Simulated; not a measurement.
Reaction (ligand exchange at a B–O bond): `BOCF` + `C=CCN` → `BNCC=C` + `OCF`

Isolated molecules relaxed with PBE0-D4/def2-TZVP; ΔE leaves out vibrations. CCSD(T)/CBS is the MP2 limit (def2-TZVPP, def2-QZVPP) plus CCSD(T) − MP2 in def2-TZVPP, frozen cores. DFT in def2-TZVPP. Each species was taken in one conformer, which may not be the lowest.

```csv
level,ΔE (eV)
r2SCANh-D4,-0.32
HF/def2-QZVPP,-0.16
```

(1) What does CCSD(T)/CBS give? (An estimate is asked.)

Largest T1 diagnostic among the species: 0.013.

## Answers

(1) The program gave: -0.29 eV. The listed levels differ from it by -0.03, 0.13 eV.

In def2-TZVPP, CCSD(T) changes the Hartree–Fock value by −0.12 eV (the triples alone add −0.02 eV) and MP2 changes it by −0.14 eV. Leaving LDA and LC-ωPBE aside and taking each functional with its dispersion term where it has one, the values, not all of them listed here, spread over 0.10 eV, from PBE-D4 to BHLYP-D4. LDA lies −0.06 eV from PBE without D4. From BLYP to BHLYP (50 % exact exchange), in def2-TZVPP and without D4, ΔE moves by +0.05 eV.

CCSD(T)/CBS has its own doubt, a few kJ/mol and more with outer-core shells, so smaller differences from it don't rank the levels.

Wall times of runs on species here (6 to 13 atoms): PBE-D4/def2-TZVPP single point (4 runs), 0.85 to 2.4 s each; PBE0-D4/def2-TZVP vibrational analysis (4 runs), 24 s to 2.8 min each. They ran on 2 to 4 threads of Arm Neoverse V1 (where recorded). Some hosts were shared, and the program was a development build.
